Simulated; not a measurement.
Bk71+, 26 electrons, occupied as [Ar] 3d8.

Method: Dirac Kohn-Sham, exchange-only PBE, spin-unpolarised, spherical densities, finite nucleus; open shells fill j = l - 1/2 first; Fermi nuclear charge, rms radius 5.82 fm (estimated from 0.836 A^(1/3) + 0.57 fm); computed with a radial shooting solver on a logarithmic mesh with Libxc functionals.

Energy parts (Ry):
| part | energy |
|---|---|
| total | -54189.6566 |
| kinetic | 70416.1290 |
| electron-nucleus | -131050.4888 |
| Hartree | 7102.3316 |
| exchange | -657.6283 |

Orbitals (lengths in bohr, moments of r in powers of bohr; <r^-3> diverges for s and p1/2; r(90%) holds 90 % of the orbital's charge):
| orbital | occ. | eigenvalue (Ry) | <1/r> | <r^-3> | r(90%) | small-component weight |
|---|---|---|---|---|---|---|
| 1s1/2 | 2 | -10060.79 | 135.1 | - | 0.0235 | 1.44e-01 |
| 2s1/2 | 2 | -2216.453 | 34.71 | - | 0.0824 | 3.46e-02 |
| 2p1/2 | 2 | -2158.882 | 34.71 | - | 0.0709 | 3.48e-02 |
| 2p3/2 | 4 | -1788.773 | 24.34 | 43310 | 0.0852 | 2.88e-02 |
| 3s1/2 | 2 | -817.9548 | 12.94 | - | 0.195 | 1.26e-02 |
| 3p1/2 | 2 | -792.9268 | 12.86 | - | 0.186 | 1.26e-02 |
| 3p3/2 | 4 | -700.5544 | 10.09 | 11880 | 0.210 | 1.09e-02 |
| 3d3/2 | 4 | -663.5633 | 9.951 | 2142 | 0.186 | 1.07e-02 |
| 3d5/2 | 4 | -644.8332 | 9.425 | 1600 | 0.192 | 1.03e-02 |
| 4s1/2 | 0 | -415.5121 | 6.388 | - | 0.365 | 6.08e-03 |
| 4p1/2 | 0 | -404.4961 | 6.324 | - | 0.360 | 6.02e-03 |
| 4p3/2 | 0 | -370.5338 | 5.317 | 4575 | 0.392 | 5.46e-03 |

The highest occupied level is 3d5/2 at -8773.4 eV. Summed over all electrons, <r^2> = 0.3335 bohr^2, which gives a Langevin (diamagnetic) susceptibility term of -0.264 x 10^-6 cm^3/mol.

Cost: the run behind this needed 0.07 s on one thread (processor not recorded).
